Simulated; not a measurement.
Reading a saddle point

A first-order saddle point of Si₂NH₁₁O, closed shell, PBE0-D4/def2-TZVP, with one imaginary mode of 263i cm⁻¹:

```csv
atom,x (Å),y (Å),z (Å)
Si1,-0.3591,-0.1020,-1.1733
H2,0.3744,-1.0514,-0.0603
H3,-1.2281,0.8987,-1.9697
H4,-0.4132,-1.2443,-2.1419
Si5,1.6921,1.0385,-1.3110
H6,-1.2297,-0.3291,1.4292
O7,-1.5679,0.0965,0.1344
H8,0.1207,-1.1802,1.4312
N9,-0.5724,-0.8690,2.1649
H10,1.8568,1.8496,-0.0580
H11,2.8493,0.0919,-1.3206
H12,1.8730,1.9976,-2.4428
H13,-2.2415,0.7232,-0.1462
H14,-0.1368,-0.2599,2.8482
H15,-1.0175,-1.6602,2.6156
```

Computed with an electronic-structure code (basis: def2-TZVPP and def2-QZVPP); correlated methods freeze the cores. Extrapolation: Hartree–Fock as exp(−7.88 √X), correlation as X^−2.97.

(1) Which contacts change along the imaginary mode, and what lies on either side? (Judge from chemistry; the calculation decides.)

(2) Which side is lower, and how far does the saddle lie above each? (To be estimated.)

No T1 diagnostic of these runs exceeds 0.013.

## Answers

(1) By the calculation: The step is Si₂H₆ ([SiH3][SiH3]) + H₂O + NH₃ → Si₂H₆O ([OH][SiH2][SiH3]) + NH₃ + H₂, with the molecules in contact on both sides. Shortening one way: Si1–O7, H2–H8, H6–N9; lengthening the same way: Si1–H2, H6–O7, H8–N9.
```json
{"pair": "Si1–O7", "one side (Å)": "2.95", "saddle (Å)": "1.79", "other side (Å)": "1.67"}
{"pair": "H2–H8", "one side (Å)": "2.74", "saddle (Å)": "1.52", "other side (Å)": "0.75"}
{"pair": "H6–N9", "one side (Å)": "1.85", "saddle (Å)": "1.12", "other side (Å)": "1.01"}
{"pair": "Si1–H2", "one side (Å)": "1.49", "saddle (Å)": "1.64", "other side (Å)": "4.46"}
{"pair": "H6–O7", "one side (Å)": "0.98", "saddle (Å)": "1.40", "other side (Å)": "2.29"}
{"pair": "H8–N9", "one side (Å)": "1.01", "saddle (Å)": "1.06", "other side (Å)": "2.97"}
```

(2) By the calculation: The side with Si1–O7, H2–H8, H6–N9 short is lower by 32.3 kJ/mol; the saddle lies 159.4 kJ/mol above it and 127.1 kJ/mol above the other (CCSD(T) at an estimated basis limit (MP2 extrapolated from triple and quadruple zeta, plus CCSD(T) − MP2 in triple zeta); electronic energies).

Labels in which every atom is bracketed show which atoms are joined, not bond orders.

For scale, one of the runs: CCSD(T)/def2-TZVPP, 300 basis functions, launched by `dft run in.yaml --threads 8 --pin off --events-out ev --progress --plain --max-ram 19148MiB`. Time: 2.4 min of wall clock on 8 CPU threads of an Arm Neoverse V2; the host was shared. Peak host memory: 9.9 GiB.
